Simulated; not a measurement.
Input (B3LYP-D3(BJ)/def2-TZVP):

Input:
```yaml
crystal:
  periodic: [false, false, false]
  atoms:
    - {symbol: Ti, position_ang: [0.01129478, 0.00315023, 0.01329960]}
    - {symbol: H, position_ang: [1.37290381, -0.32624209, 1.07828179]}
    - {symbol: H, position_ang: [-1.36090290, 0.97065139, 0.54016227]}
    - {symbol: H, position_ang: [-0.68931926, -1.58529824, -0.27262520]}
    - {symbol: H, position_ang: [0.71918429, 0.95231618, -1.28868168]}
basis:
  gaussian:
    orbitals: def2-TZVP
hamiltonian:
  xc: b3lyp
  dispersion: d3bj
total_charge: 1
magnetization: {spin_polarized: true, initial_magnetization: 1}
relax: {f_tol: 0.002, max_steps: 150}
```

End of the output:

```
integrals: 0.02 GiB planned
649 factors; integrals over basis functions are off by at most 1.2e-3 eV
mean field: 0.24 GiB planned
mean field -23170.20319495 eV, -851.4892620865 hartree, gradient 1.5e-5 eV, S^2 0.765140; 0 other end points of the search recorded, 0 dependent functions left out
the calculation of the forces begins
reference -23170.20341276 eV, -851.4892700908 hartree; 13, 12 occupied and 56, 57 virtual orbitals, 649 factors
relax step  29: F+E_penalty+E_count = -23170.29886016 eV  Δ(F+E_penalty+E_count) = +2.368e-7 eV  max|allowed force component| = 2.428e-3 eV/Å  Δτ_max = 0.0065 Å  (58 SCF iters, rejected (line search))
these checks for a lower state are left out or cut short: starts, cluster_reference, orbital_swaps, neighbouring_geometries, increment
integrals: 0.02 GiB planned
649 factors; integrals over basis functions are off by at most 1.2e-3 eV
mean field: 0.24 GiB planned
mean field -23170.20319918 eV, -851.4892622422 hartree, gradient 2.3e-5 eV, S^2 0.765160; 0 other end points of the search recorded, 0 dependent functions left out
the calculation of the forces begins
reference -23170.20341700 eV, -851.4892702466 hartree; 13, 12 occupied and 56, 57 virtual orbitals, 649 factors
relax step  30: F+E_penalty+E_count = -23170.29886170 eV  Δ(F+E_penalty+E_count) = -1.303e-6 eV  max|allowed force component| = 1.070e-3 eV/Å  Δτ_max = 0.0032 Å  (57 SCF iters, accepted)
integrals: 0.02 GiB planned
649 factors; integrals over basis functions are off by at most 1.2e-3 eV
mean field: 0.24 GiB planned
mean field evaluation 320: about -23170.2032 eV, gradient 2.3e-5 eV
mean field evaluation 352: about -23169.5009 eV, gradient 3.9e0 eV
mean field -23170.20319918 eV, -851.4892622422 hartree, gradient 2.3e-5 eV, S^2 0.765160; 7 other end points of the search recorded, 0 dependent functions left out
the calculation of the forces begins
reference -23170.20341700 eV, -851.4892702466 hartree; 13, 12 occupied and 56, 57 virtual orbitals, 649 factors
Total energy: -23170.29907951 eV, -851.4927857794 hartree
Atom 0 at     0.512023    -0.672811    -0.295784 Å, force     0.000133     0.000367    -0.001070 eV/Å
Atom 1 at     1.283881    -0.260493     1.125998 Å, force    -0.000321    -0.000191     0.000486 eV/Å
Atom 2 at    -0.529979     1.100677    -0.008278 Å, force     0.000147    -0.000001    -0.000442 eV/Å
Atom 3 at    -0.972359    -1.395745    -0.048297 Å, force     0.000045    -0.000146     0.000635 eV/Å
Atom 4 at    -0.240405     1.242950    -0.703202 Å, force    -0.000004    -0.000029     0.000391 eV/Å
Dipole moment:     0.218492     0.138640    -0.553871 e Å
```
